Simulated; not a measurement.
Gd(NC)3 in a box, plane waves

DFT PBE, scalar-relativistic, plane waves, PAW, molecule in a box. The geometry was relaxed with Gaussian bases (r2SCAN; Gd lcecp-1-SVP with ECP53, N def2-SVP, C def2-SVP).

```yaml
crystal:
  lattice:
    - [14.13, 0.0, 0.0]
    - [0.0, 14.93, 0.0]
    - [0.0, 0.0, 9.0]
  atoms:
    - { symbol: Gd, position: [0.43959236, 0.4999491, 0.5], spin: 7.0 }
    - { symbol: "N", position: [0.59753079, 0.49994776, 0.5] }
    - { symbol: C, position: [0.68183015, 0.49994709, 0.5] }
    - { symbol: "N", position: [0.3606242, 0.6293992, 0.5] }
    - { symbol: C, position: [0.31847488, 0.69849364, 0.5] }
    - { symbol: "N", position: [0.36062137, 0.37049967, 0.5] }
    - { symbol: C, position: [0.31847134, 0.30140656, 0.5] }
basis:
  ecutwfc: 420
  ecutrho_ratio: 4
kpoints:
  mp_grid: { grid: [1, 1, 1] }
hamiltonian:
  xc: pbe
scf:
  occupations: { method: gaussian, width: 0.01 }
output:
  forces: true
  eigenvalues: true
  populations: true
  hubbard: { sites: [{ species: Gd, l: f }] }
magnetization:
  spin_polarized: true
```

Command:
```sh
dft run input.yaml --threads 2 --pin off --max-ram 5120MiB --backend cpu --events-out ev --progress --plain --runs-dir out
```
It took 7.4 s on 2 threads of AMD EPYC 9R45 96-Core Processor (Zen 5) (shared host), peak memory 1.4 GiB.

Task: How does the SCF go?

Result: 
```
SCF iter   1: F=—  HF=-11242.273509 eV  |F-HF|=—  |Δ(HF+E_count)|=         —  Δρ=1.87e-2 (↑1.68e-2 ↓1.87e-2)
Mixer restart at iter 1: flushing history
preconditioner: auto → Resta (q_TF=auto, 1.462 Å⁻¹)  ε∞=1.4  [insulator: Δε(μ)=2.549 eV  Ē_g=7.712 eV  σ=0.010 eV  W_gap=1.00  n_s
spin=Collinear: Resta preconditioning applied to the charge; magnetization (m = ρ↑ − ρ↓) channel mixes plain (no charge-response k
SCF iter   2: F=—  HF=-11235.225128 eV  |F-HF|=—  |Δ(HF+E_count)|=    7.05e0  Δρ=8.33e-3 (↑8.16e-3 ↓8.33e-3)
...
SCF iter   9: F=—  HF=-11233.862839 eV  |F-HF|=—  |Δ(HF+E_count)|=   4.18e-5  Δρ=2.54e-5 (↑8.77e-6 ↓2.54e-5)
SCF iter  10: F=—  HF=-11233.862881 eV  |F-HF|=—  |Δ(HF+E_count)|=   4.25e-5  Δρ=4.84e-6 (↑4.02e-6 ↓4.84e-6)
SCF iter  11: F=—  HF=-11233.862882 eV  |F-HF|=—  |Δ(HF+E_count)|=   1.02e-6  Δρ=1.57e-6 (↑1.46e-6 ↓1.57e-6)
SCF iter  12: F=—  HF=-11233.862882 eV  |F-HF|=—  |Δ(HF+E_count)|=   1.48e-8  Δρ=7.71e-7 (↑6.92e-7 ↓7.71e-7)
SCF iter  13: F=-11233.862882 eV  HF=-11233.862882 eV  |F-HF|=2.87e-9  |Δ(HF+E_count)|=   2.30e-9  Δρ=3.38e-7 (↑3.00e-7 ↓3.38e-7)
```

Task: Which levels lie next to the highest filled one (eV, counted from it)?

Result: Filled: -1.83, -1.79, -1.76, -1.63, -0.12, -0.12, -0.04, -0.02, -0.02, 0.00. Empty: 1.23, 1.26, 1.26, 1.31, 1.31, 1.48, 1.51, 2.75.

Task: How is the f shell of Gd1 filled?

Result: Natural occupations, full = 1; up: 1.00, 1.00, 1.00, 1.00, 1.00, 1.00, 1.00; down: 0.01, 0.01, 0.01, 0.03, 0.03, 0.03, 0.04; in all 7.14 e.

Task: What forces are left at this geometry, relaxed with Gaussian bases (eV/Å)?

Result: 
```
Gd  -0.03  0.00  0.00
N   -0.17  0.00  0.00
C   -0.10  0.00  0.00
N    0.11 -0.19  0.00
C    0.04 -0.07  0.00
N    0.11  0.19  0.00
C    0.04  0.07  0.00
```

The open shells may stand above their lowest state.

The forces come from the other functional as well as from the basis.

No frequency check is given that shows the relaxed geometry to be a minimum. An lcecp potential fixes the number of 4f electrons, so in runs with it no electron can move into or out of that shell.
